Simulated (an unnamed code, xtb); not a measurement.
# Ranking isomers of CHFSi2−

3 gas-phase structures of CHFSi2−, found in a search over its isomers (lower ones may exist). Each was relaxed with GFN2-xTB:

A. a doublet given by its coordinates
B. a doublet given by its coordinates
C. the doublet with the links of `F[Si]=C=[SiH-]`

B (Å):

```xyz
5

C    -1.0078   -1.5792    0.7899
F    -2.9870   -3.6023   -0.4777
Si   -2.7587   -1.7770    0.2776
Si   -1.7996   -1.3603    2.3905
H     0.0126   -1.7567    0.4142
```

Close contacts (Å): C1–Si3 1.83, C1–Si4 1.80, F2–Si3 1.99, Si3–Si4 2.36, C1–H5 1.10.

A (Å):

| atom | x (Å) | y (Å) | z (Å) |
| --- | --- | --- | --- |
| C | 0.0744 | -1.1547 | 0.1145 |
| F | 0.4773 | 1.2858 | -1.5302 |
| Si | 0.3581 | -2.4578 | 1.2177 |
| Si | -0.2856 | 0.5462 | -0.1650 |
| H | -1.6381 | 1.1620 | -0.4411 |

Close contacts (Å): C1–Si3 1.73, C1–Si4 1.76, F2–Si4 1.73, Si4–H5 1.51.

Q: Estimate their order in r2SCAN-D4/def2-SVPD energy at these geometries, lowest first.

A: Calculated order at r2SCAN-D4/def2-SVPD: B (0.0), A (9.5), C (94.8) kJ/mol.

Energies above the lowest of each column, in kJ/mol; the last columns are at B3LYP-D3(BJ)/def2-SVPD geometries and were run for some of them only (a dash: not run or not comparable):

```tsv
structure	GFN2-xTB	HF/STO-3G	r2SCAN-D4/def2-SVPD	B3LYP-D3(BJ)/def2-SVPD	CCSD(T)/def2-SVPD
B	17.1	4.8	0.0	0.0	0.0
A	0.0	0.0	9.5	34.2	31.3
C	45.6	79.1	94.8	–	–
```

CCSD(T)/def2-SVPD puts B lowest of those it was run on; GFN2-xTB picks A, HF/STO-3G picks A. Frequencies (B3LYP-D3(BJ)/def2-SVPD) were run for A, B alone. Open shells are spin-unrestricted, some with notable spin contamination. Large T1 diagnostics make some coupled-cluster values less sure.

Programs: unnamed code, xtb 6.7.1.

Wall times with 5 atoms in the input: unnamed code (14 runs), 0.36 to 33 s each. They ran on 2 threads of Intel Xeon 6975P-C (Granite Rapids). Each time covers all that its run computed. The hosts were shared with other jobs. The unnamed code was a development build.
